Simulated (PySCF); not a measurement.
GeH₂S₂, neutral, multiplicity 1. Atoms are numbered in the order given.

```xyz
5

Ge     0.0000     0.0000     0.7587
S      0.0000     1.6323    -0.7688
H      0.0000     2.6009     0.1619
S      0.0000    -1.6323    -0.7688
H      0.0000    -2.6009     0.1619
```
Charge 0, spin multiplicity 1.

Geometry: PBE0-D3(BJ)/def2-TZVP. The values are those of a single conformer.

Level of theory: M06-2X/def2-TZVPD run with PySCF.

Mulliken values depend strongly on the basis, most of all with diffuse functions as here. ESP charges are fitted to the potential on shells at 1.4 to 2.0 van der Waals radii. Atomic charges (e):

| atom | IAO | ESP fit | Mulliken | meta-Löwdin |
|---|---|---|---|---|
| Ge1 | 0.37 | 0.07 | 0.41 | ? |
| S2 | -0.28 | -0.20 | -0.40 | ? |
| H3 | 0.10 | 0.16 | 0.20 | ? |
| S4 | -0.28 | -0.20 | -0.40 | ? |
| H5 | 0.10 | 0.16 | 0.20 | ? |

**Question.** What belongs in the gaps? (An estimate is asked for; the answer gives what the named calculation found.)

**Answer.** 
- Ge1, meta-Löwdin: 0.34
- S2, meta-Löwdin: -0.27
- H3, meta-Löwdin: 0.10
- S4, meta-Löwdin: -0.27
- H5, meta-Löwdin: 0.10
